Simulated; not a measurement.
Polarisability of the lawrencium ion Lr+, [Rn] 5f14 7s2, at imaginary frequency. All-electron calculation, non-relativistic Kohn-Sham, LDA (Slater exchange, Perdew-Wang correlation), spin-unpolarised, spherical densities, point nucleus; relativity is left out, which matters for an element this heavy. Program: a radial shooting solver on a logarithmic mesh with Libxc functionals. Response by self-consistent Sternheimer equations with the Hartree and adiabatic LDA kernel.

| w (hartree) | alpha1(iw) (bohr^3) |
|---|---|
| 0.00266 | 92.54 |
| 0.0143 | 91.82 |
| 0.0360 | 88.01 |
| 0.0697 | 77.67 |
| 0.118 | 60.21 |
| 0.186 | 40.93 |
| 0.280 | 25.76 |
| 0.413 | 16.07 |
| 0.605 | 10.32 |
| 0.892 | 6.763 |
| 1.35 | 4.328 |
| 2.12 | 2.561 |
| 3.59 | 1.321 |
| 6.94 | 0.5250 |
| 17.5 | 0.1209 |

Static values: alpha1 = 92.57 bohr^3 (13.72 angstrom^3; uncoupled 179.5). C6 = 1119, triple-dipole C9 = 73240 atomic units. One-pole (London) frequency 4 C6 / (3 alpha1^2) = 0.174 hartree, against 0.361 for minus the highest occupied eigenvalue. The dipole shielding factor is 0.990, as the force sum rule N/Z = 0.990 demands.

Timing: the calculation behind this needed 1.3 s (wall time) on one thread (processor not recorded).
